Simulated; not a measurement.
Ionisation ladder of protactinium, from Pa88+ to Pa90+. Each ion is in the ground configuration listed by NIST, and IE = E(next ion) - E(this ion), with E = 0 for the bare nucleus. Method: Dirac Kohn-Sham, PBE, spin-unpolarised, spherical densities, point nucleus; computed with a radial shooting solver on a logarithmic mesh with Libxc functionals.

| species | configuration | E (hartree) | IE, Delta-SCF (eV) | -e(HOMO) (eV) | HOMO | <r> HOMO (bohr) | IE, NIST (eV) | kind | error (eV) |
|---|---|---|---|---|---|---|---|---|---|
| Pa88+ | [He] 2s1 | -10585.7269 | 32071 | 31876 | 2s1/2 | 0.0552 | 31972 | theory | +99.5 |
| Pa89+ | [He] | -9407.1347 | 127199 | 126351 | 1s1/2 | 0.0138 | 126305 | theory | +894.6 |
| Pa90+ | 1s1 | -4732.6425 | 128782 | 128034 | 1s1/2 | 0.0137 | 128507 | theory | +274.8 |

Reference values: NIST Atomic Spectra Database (exp. = measured, semi-emp. = semi-empirical, theory = theoretical value adopted there). Errors are taken from the NIST values before rounding. The ionisation energy per charge of the ion left behind rises most, in proportion, at Pa89+ ([He]), from 360.35 to 1413.3 eV. Spin polarisation and multiplet splitting are left out, so open shells lie too high by an amount that depends on their filling. Nuclear size, the Breit interaction and QED, all absent here, shift the 1s and 2s values of heavy ions.

Beside tabulated values, note that spin-unpolarised runs miss the spin-polarisation part of the exchange energy of open shells.

Timing: 3 timed runs behind this needed 0.03 s of wall time each, on one thread (processor not recorded).
